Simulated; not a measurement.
Gas-phase electronic energies from the program, PBE0-D4/def2-TZVP geometries. CBS: MP2 limit from def2 TZ/QZ plus the TZ coupled-cluster correction, frozen cores. This one scheme is used for every species. Functionals use def2-TZVPP. B3LYP here is the variant with VWN-RPA as its local correlation; programs differ in this. One conformer a species, not always the lowest.

Reaction (formal exchange of groups at a B–F bond): `FB(Cl)Cl` + `CCCC(C)C` → `CC(C)CB(Cl)Cl` + `CCF`

```tsv
level	ΔE (kJ/mol)
PBE-D4	147.6
ωB97M-V	153.6
B2PLYP	155.3
r2SCAN	153.6
B3LYP	150.7
SCS-MP2/def2-TZVPP	159.8
MP2/def2-QZVPP	161.9
CCSD/CBS(def2)	156.0
```

(1) What does CCSD(T)/CBS give? (Estimate.)

Largest T1 diagnostic among the species: 0.012.

Results:

(1) The calculation gave: +155.7 kJ/mol. The listed levels differ from it by -8.1, -2.1, -0.4, -2.1, -5.0, 4.1, 6.2, 0.3 kJ/mol.

From PBE to PBE0 (25 % exact exchange), in def2-TZVPP and without D4, ΔE moves by +3.5 kJ/mol. In def2-TZVPP, CCSD(T) changes the Hartree–Fock value by +4.3 kJ/mol (the triples alone add −0.4 kJ/mol) and MP2 changes it by +9.1 kJ/mol.

CCSD(T)/CBS has its own doubt, a few kJ/mol and more with outer-core shells, so smaller differences from it don't rank the levels.

Wall times of runs on species here (4 to 20 atoms): PBE-D4/def2-TZVPP single point (4 runs), 0.85 to 8.5 s each on 2 to 4 threads, plus one NVIDIA H100 GPU for 2 of the runs; CCSD(T)/def2-QZVPP single point, 33 s on 4 threads. They ran on AMD EPYC 7R13 or Arm Neoverse V1 (where recorded). Some hosts and some GPUs were shared with other jobs. The program was a development build.
